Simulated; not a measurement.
Series: hydrosilsesquioxane cages (HSiO1.5)n. All species are isolated molecules in the gas phase. Each species was relaxed from one start; no search for lower structures was made at this level.

Method: the program with PBE0-D3(BJ)/def2-SVP // PBE-D3(BJ)/def2-SVP. All candidates: neutral, multiplicity 1.

```
Property                                  Result
--------------------------------------  --------
HOMO–LUMO gap                            9.77 eV
dipole moment                             0.00 D
vertical ionisation energy (Delta-SCF)  10.20 eV
```

Identify which member has these values.
A) (HSiO1.5)8 cage, 4-membered prism
B) (HSiO1.5)12 cage, 6-membered prism
C) (HSiO1.5)6 cage, 3-membered prism
D) (HSiO1.5)4 cage, tetrahedron

B, (HSiO1.5)12 cage, 6-membered prism. The others give (HSiO1.5)6 cage, 3-membered prism: 10.15 eV, 0.00 D, 11.09 eV; (HSiO1.5)8 cage, 4-membered prism: 9.39 eV, 0.00 D, 10.36 eV; (HSiO1.5)4 cage, tetrahedron: 10.18 eV, 0.00 D, 11.37 eV
